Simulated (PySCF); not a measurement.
## Two-component Hartree-Fock for Md(76+) (mendelevium, charge +76)

Start: [Ar] 3d7; 3d3/2 filled at m_j = -3/2, -1/2, +1/2, +3/2; 3d5/2 filled at m_j = +1/2, +3/2, +5/2. Calculated with PySCF 2.14 in an uncontracted even-tempered set (15 s from 30 bohr⁻², ratio 2.8; 13 p from 39 bohr⁻², ratio 2.8; 8 d from 39 bohr⁻², ratio 2.8; 3 f from 130 bohr⁻², ratio 3): generalised Hartree-Fock with the X2C-1e Hamiltonian and a Gaussian nucleus; one run each with spin-orbit coupling (SO) switched off, then screened by Boettger's factors.

```
spinor shell  electrons  ε, spin-free (eV)  ε, screened SO (eV)  weight of nominal j (screened SO)  rms radius, screened SO (bohr)
       1s1/2          2          -152495.1            -152346.2                              1.000                          0.0131
       2s1/2          2           -34409.6             -34359.0                              1.000                          0.0532
       2p1/2          2           -28785.7             -33458.6                              1.000                          0.0441
       3s1/2          2           -12839.7             -12824.4                              1.000                           0.133
       3p1/2          2           -11250.9             -12451.4                              1.000                           0.126
       3p3/2          4           -11250.9             -10839.1                              1.000                           0.146
       3d3/2          4           -10160.0             -10336.3                              0.999                           0.123
       3d5/2          3           -10160.0             -10030.1                              0.999                           0.128
```

Where does 2p3/2 lie, and what is the 2p spin-orbit splitting (screened SO)?

At -27245.0 eV, 6213.6 eV above 2p1/2.

```tsv
quantity	spin-free	screened SO
E (hartree)	-29327.46891	-29498.32195
M_J	9/2	9/2
⟨J²⟩	24.750	24.750
⟨L²⟩	12.000	16.896
⟨S²⟩	3.750	2.557
```

Each row is a mean over spinors that exchange with the open shell spreads, by up to 57.832 eV (3p3/2).

Breit and QED terms are absent; they matter most for the inner s and p1/2 levels.

Densities and radii are taken from the X2C orbitals without a picture-change correction, which distorts them close to the nucleus.

Without spin-orbit coupling the j labels of p, d and f shells carry no meaning; the spin-free column gives the mean over the occupied spinors of each nl shell.

Of two timed runs behind this, the shorter needed 7.7 s of wall time and the longer 13 s, on one thread of Intel Xeon Platinum 8375C. The hosts were shared, so the times are rough. Work shared with other runs, such as the integrals, isn't counted.
